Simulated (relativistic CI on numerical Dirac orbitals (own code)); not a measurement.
# Electric-dipole lines of Fr XX

Method of calculation: Dirac-Coulomb-Breit CI, separate exchange-only KLI orbitals for each configuration, a model potential for QED, unscaled Slater integrals (own radial code, finite nucleus).

Configurations in the expansion (outside the closed core [Kr] 4d10 4f14): 5s2.5p6, 5s2.5p5.5d, 5s.5p6.5d, 5s2.5p5.5f, 5s.5p6.5f, 5s2.5p5.5g, 5s2.5p5.6s, 5s.5p6.5g, 5s2.5p5.6p, 5p6.5d2, 5p5.5d3, 5p5.5d2.5f, 5p5.5d2.5g, 5p5.5d2.6s. Double excitations out of closed p, d and f shells are left out; levels of such configurations are missing from the list, as are those of other unlisted configurations, and high levels can miss mixing partners. These lack a partner that the ground configuration has and come out too high: 5s2.5p5.6p.

```
λ vac (Å)                  Lower                  Upper   A (s⁻¹)        gf  Branching (%)
   89.778       5s2.5p6 1S_0 [1]  5s2.5p5.5d 1P°_1 [13]  1.42e+12  5.13e+00          100.0
   103.97   5s2.5p5.5d 3P°_0 [2]   5s2.5p5.5f 3D_1 [24]  3.91e+11  1.90e+00           36.1
   105.93   5s2.5p5.5d 3P°_1 [3]   5s2.5p5.5f 3D_1 [24]  4.74e+11  2.39e+00           43.8
   110.05  5s2.5p5.5d 3F°_2 [10]   5s2.5p5.5f 3G_3 [36]  4.56e+11  5.80e+00           94.2
   110.11   5s2.5p5.5d 1D°_2 [7]   5s2.5p5.5f 1D_2 [27]  2.70e+11  2.45e+00           32.7
   110.19   5s2.5p5.5d 3F°_4 [6]    5s.5p6.5d 3D_3 [26]  1.72e+11  2.19e+00           21.3
   110.21   5s2.5p5.5d 3D°_2 [5]   5s2.5p5.5f 1F_3 [21]  3.02e+11  3.85e+00           61.4
   111.17   5s2.5p5.5d 3F°_3 [4]   5s2.5p5.5f 3G_4 [19]  4.39e+11  7.31e+00           92.8
   111.61   5s2.5p5.5d 1D°_2 [7]    5s.5p6.5d 3D_3 [26]  3.51e+11  4.59e+00           43.6
   114.64   5s2.5p5.5d 3D°_3 [8]    5s.5p6.5d 3D_3 [26]  2.19e+11  3.02e+00           27.2
   115.55  5s2.5p5.5d 3P°_2 [11]   5s2.5p5.5f 3D_3 [38]  4.83e+11  6.76e+00           88.8
   115.82   5s2.5p5.5f 3G_5 [20]   5s.5p6.5f 3F°_4 [53]  2.68e+11  4.85e+00           29.6
   116.41   5s2.5p5.5d 3F°_4 [6]   5s2.5p5.5f 3G_5 [20]  4.26e+11  9.53e+00          100.0
   117.05  5s2.5p5.5d 3F°_3 [12]   5s2.5p5.5f 3G_4 [37]  4.26e+11  7.87e+00           99.7
   117.60   5s2.5p5.5d 3D°_3 [8]   5s2.5p5.5f 3F_4 [23]  3.88e+11  7.24e+00           88.6
   119.18   5s2.5p5.5f 3D_1 [24]   5s.5p6.5f 3F°_2 [54]  5.69e+11  6.05e+00           52.4
   119.26  5s2.5p5.5d 1P°_1 [13]   5s2.5p5.5f 3F_2 [39]  3.34e+11  3.56e+00           68.3
   120.60       5s2.5p6 1S_0 [1]   5s2.5p5.5d 3D°_1 [9]  3.97e+11  2.60e+00          100.0
   121.43   5s2.5p5.5f 1D_2 [27]   5s.5p6.5f 1F°_3 [55]  5.50e+11  8.51e+00           54.9
   122.72    5s.5p6.5d 3D_3 [26]   5s.5p6.5f 3F°_4 [53]  3.83e+11  7.78e+00           42.3
   122.94   5s2.5p5.5d 3D°_1 [9]   5s2.5p5.5f 1D_2 [27]  3.39e+11  3.85e+00           41.1
   137.20    5s.5p6.5d 3D_3 [18]  5s2.5p5.5g 3F°_4 [47]  1.69e+11  4.29e+00           62.0
   144.31   5s2.5p5.5f 3G_3 [36]  5s2.5p5.5g 3H°_4 [56]  2.97e+11  8.34e+00           96.6
   145.35   5s2.5p5.5f 3G_4 [19]  5s2.5p5.5g 3H°_5 [48]  2.87e+11  1.00e+01           95.4
   145.50   5s2.5p5.5f 1F_3 [21]  5s2.5p5.5g 1G°_4 [49]  2.71e+11  7.73e+00           87.3
   146.57   5s2.5p5.5f 3D_3 [38]  5s2.5p5.5g 3F°_4 [58]  3.48e+11  1.01e+01           87.2
   146.89   5s2.5p5.5f 3G_5 [20]  5s2.5p5.5g 3H°_6 [46]  2.93e+11  1.23e+01           99.9
   147.31   5s2.5p5.5f 3G_4 [37]  5s2.5p5.5g 3H°_5 [57]  2.94e+11  1.05e+01           99.7
   148.21   5s2.5p5.5f 3F_4 [23]  5s2.5p5.5g 3G°_5 [50]  2.74e+11  9.93e+00           91.9
   306.64  5s2.5p5.6s 3P°_2 [14]   5s2.5p5.6p 3D_3 [30]  3.77e+10  3.72e+00           12.8
```

Terms are leading LS components. Brackets give the number of a level in order of energy, since labels repeat. The list gives strong lines, with weight on those to low levels, without lines whose two gauges differ by over a factor of 2.5, among the lowest 171 of 1262 levels, so that lines to higher ones, which can be the strongest, are missing. Levels whose partners in the same complex of configurations lie outside the list can be far off, and so can their lines. Rates are taken at the computed energies, electric ones in the length gauge.

At this charge energies of transitions that change n are usually good to better than 1 %, and those within a shell (Δn = 0) to a few per cent.

LS names give the leading component of a level, which can be under half, so a name can repeat, a term be missing and a line seem to break the LS rules.

Timing: the run behind this needed 2.5 s on one thread of AMD EPYC 7R43 (Zen 3). The host was shared with other jobs.
